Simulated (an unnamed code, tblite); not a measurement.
Species of one formula, C₃H₈Sn (singlet), each relaxed with r2SCAN-D4/def2-SVP in the unnamed code.

In the def2 sets Sn takes a core potential; there is no spin–orbit coupling. The xTB rows come from tblite. Correlated methods freeze 7 core orbitals; core or outer-core shells of Sn are correlated, in sets that lack core-valence functions.

Run but left out: HF/STO-3G, HF/def2-TZVP (B: restricted singlet, unstable in another Hartree–Fock run and untested here); HF/def2-SVP (B: restricted singlet, unstable towards broken spin symmetry).

B: At CCSD(T)/def2-SVP the restricted singlet (for correlated methods, its reference) is unstable: a solution with broken spin symmetry lies lower. The restricted singlet is unstable towards broken spin symmetry in Hartree–Fock (as tested in another run); at MP2/def2-TZVP this wasn't settled.

Other spin states weren't relaxed.

A: Sn(eta1-allyl)H3 (C₃H₈Sn)

```xyz
12

C     0.2746   -0.5109    0.6789
C    -0.3197    0.8484    0.7702
C    -1.6314    1.1312    0.7715
Sn    1.0955   -0.8647   -1.3165
H     1.1138   -0.6452    1.3814
H    -0.4691   -1.3019    0.8685
H     0.3947    1.6836    0.8138
H    -2.3876    0.3386    0.7278
H    -1.9905    2.1630    0.8191
H     2.1725    0.4091   -1.7153
H    -0.1948   -0.8925   -2.4435
H     1.9420   -2.3586   -1.3560
```

B: SnH2Me(vinyl) (C3H8Sn)

```xyz
12

C     0.8851    1.9845   -0.2839
C    -0.0157   -1.4287   -0.2669
C    -0.1963   -2.3073    0.7289
Sn   -0.7555    0.5842   -0.1992
H    -1.8120    0.8711   -1.5261
H    -1.6198    0.7526    1.2772
H     0.5082    3.0169   -0.2481
H     1.4498    1.8452   -1.2173
H     1.5600    1.8204    0.5687
H     0.5436   -1.7545   -1.1560
H    -0.7448   -2.0531    1.6451
H     0.1973   -3.3315    0.6776
```

Task: Estimate their order by electronic energy at PBE-QIDH/def2-TZVP, counted from the lowest.

Result: B (0.0) < A (11.1), in kJ/mol.

Task: Do the other levels pick the same lowest one?

Result: Not GFN1-xTB, GFN2-xTB, LDA (SPW92)/def2-TZVP, PBE-D4/def2-SVP, PBE0-D4/def2-SVP. Energies above each level's lowest (kJ/mol):

```tsv
level	A	B
GFN1-xTB	0.0	38.9
GFN2-xTB	0.0	48.5
LDA (SPW92)/def2-TZVP	0.0	5.2
PBE-D4/def2-SVP	0.0	3.2
PBE-D4/def2-TZVP	5.9	0.0
r2SCAN-D4/def2-TZVP	7.5	0.0
r2SCANh-D4/def2-TZVP	7.3	0.0
PBE0-D4/def2-SVP	0.0	2.1
PBE0-D4/def2-TZVP	6.1	0.0
PBE-QIDH/def2-TZVP	11.1	0.0
MP2/def2-SVP	3.2	0.0
MP2/def2-TZVP	18.1	0.0
CCSD/def2-SVP	2.5	0.0
CCSD(T)/def2-SVP	2.1	0.0
```
Point groups (tolerance 0.1 Å): A not assigned, B not assigned.

Timing (inputs of 12 atoms), wall time on AMD EPYC 9R14: PBE0-D4/def2-SVP single point in the unnamed code (2 runs), 1.2 s each on 2 threads; PBE-D4/def2-TZVP single point in the unnamed code (2 runs), 2.1 to 2.2 s each on 2 threads; PBE0-D4/def2-TZVP single point in the unnamed code (2 runs), 2.5 s each on 2 threads; r2SCAN-D4/def2-TZVP single point in the unnamed code (2 runs), 3.2 to 3.3 s each on 2 threads; CCSD(T)/def2-SVP single point in the unnamed code (2 runs), 8.5 to 9 s each on 2 threads. The hosts were shared, and the unnamed code was a development build.
